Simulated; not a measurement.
Values are calculated unless marked as measured or tabulated.
Question: These are the eigenvalues of the occupied orbitals of an atom or ion with whole-number occupations (hartree). Level of theory: scalar-relativistic Kohn-Sham, PBE, spin-polarised, spherical densities, finite nucleus; Fermi nuclear charge, rms radius of each element as measured or else 0.836 A^(1/3) + 0.57 fm (a radial shooting solver on a logarithmic mesh with Libxc functionals).

| orbital | eigenvalue |
|---|---|
| 1s up | -4753.166 |
| 1s down | -4753.165 |
| 2s up | -922.6659 |
| 2s down | -922.6309 |
| 2p up | -759.3637 |
| 2p down | -759.3333 |
| 3s up | -253.3583 |
| 3s down | -253.3430 |
| 3p up | -208.4442 |
| 3p down | -208.4276 |
| 3d up | -171.9650 |
| 3d down | -171.9382 |
| 4s up | -82.74601 |
| 4s down | -82.71434 |
| 4p up | -68.01072 |
| 4p down | -67.98100 |
| 4d up | -54.07698 |
| 4d down | -54.04102 |
| 4f up | -39.69602 |
| 4f down | -39.65773 |
| 5s up | -34.91657 |
| 5s down | -34.74752 |
| 5p up | -29.84939 |
| 5p down | -29.65595 |
| 5d up | -24.62102 |

Which element is it, and in what charge state? The configuration may be excited. Open shells, if any, are filled with parallel spins first.

Answer: Z = 96, curium, charge +25: Cm25+ in [Xe] 4f14 5d3. The list shows which subshells hold electrons but not how many an open one holds; the 1s level, -4753.2 hartree, gives Z - s = 97.5 by -(Z - s)^2/2, which with screening and relativity narrows Z to a few neighbours, and the depths of the outer levels then fix element, charge and occupations together.

Time and hardware: the run behind this took 0.26 s (wall time) on one thread (processor not recorded).
